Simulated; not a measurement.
Reactions of BClH₄SeSi (`[SiH3][Se]BCl`).

Gas-phase electronic energies from the program, PBE0-D4/def2-TZVP geometries. CBS: MP2 limit from def2 TZ/QZ plus the TZ coupled-cluster correction, frozen cores. This one scheme is used for every species, atoms too. DFT in def2-TZVPP. Open shells (•) are unrestricted, without spin–orbit coupling. Spin–orbit coupling would lower the free atoms: a little for B, Cl, Si; clearly for Se. Bonds to Ge, Se are less sure, by a few kJ/mol each and by 10 to 20 or more in all where they break to atoms, as the def2 sets lack core-valence functions. Scalar relativity is left out up to krypton. Each species was taken in one conformer, which may not be the lowest.

```tsv
reaction	r2SCAN-D4 (kJ/mol)	HF/CBS(def2) (kJ/mol)	ωB97X-V (kJ/mol)	CCSD(T)/CBS(def2) (kJ/mol)
`[SiH3][Se]BCl` → B• + Cl• + 4 H• + Se• + Si•	2504	1879	2495	2483
`[SiH3][Se]BCl` + ethylmethylamine → `CCN(C)BCl` + `[SiH3][SeH]`	-75	-77	-79	-76
`[SiH3][Se]BCl` + `NCC[SiH2]N` → `N[SiH2]CBCl` + `NC[Se][SiH3]`	36	42	36	41
`[SiH3][Se]BCl` + `C[CH2][GeH]([SiH3])[Cl]` → `[SiH3][GeH]([Cl])[BH]Cl` + `CC[Se][SiH3]`	115	109	112	114
`[SiH3][Se]BCl` + CH₄ → `C[Se]BCl` + SiH₄	107	103	102	106
`[SiH3][Se]BCl` + `O[SiH](F)[SiH3]` → `F[SiH]([SiH3])O[SiH3]` + `ClB[SeH]`	-43	-67	-46	-44
```

Largest T1 diagnostic: 0.014, for B•.

Wall times of runs on species here: PBE0-D4/def2-TZVP vibrational analysis (10 runs), 1.7 s to 5 min each. They ran on 2 to 4 threads of Arm Neoverse V1 or Arm Neoverse V2 (where recorded). Some shared hosts; development build.
